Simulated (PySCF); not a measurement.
Al(Cl)2(Me)(NH3) (CH6AlCl2N), SMILES N.[CH3][Al]([Cl])[Cl] (of its parts, which are bonded in the computed structure), neutral, multiplicity 1. Atoms are numbered in the order given.

```xyz
11

Al     0.1333    -0.3042     0.0000
Cl     0.2914     0.8571     1.7979
Cl     0.2914     0.8571    -1.7979
C      0.8771    -2.1025     0.0000
H      1.9789    -2.0649     0.0000
H      0.5789    -2.6773    -0.8929
H      0.5789    -2.6773     0.8929
N     -1.8960    -0.5122     0.0000
H     -2.2720    -0.0439    -0.8273
H     -2.2720    -0.0439     0.8273
H     -2.2244    -1.4788     0.0000
```
Charge 0, spin multiplicity 1.

Geometry: PBE0-D3(BJ)/def2-SVP. The structure was generated by enumeration; whether it is a known compound was not checked.

The numbers are results of PBE/def2-TZVP (PySCF), not measurements.

Symmetry labels are those of the subgroup Cs that the program uses (full group Cs).

Problem. List the valence orbital energies around the gap with their symmetry. (Estimate from the structure and the level; the computed values follow.)

Solution. 
```tsv
orbital	symmetry	energy (eV)
HOMO−7	A"	-9.43
HOMO−6	A'	-8.94
HOMO−5	A"	-8.28
HOMO−4	A'	-7.70
HOMO−3	A'	-7.31
HOMO−2	A"	-7.14
HOMO−1	A"	-6.89
HOMO	A'	-6.63
LUMO	A'	-1.13
LUMO+1	A'	0.30
LUMO+2	A'	0.70
LUMO+3	A"	0.90
```
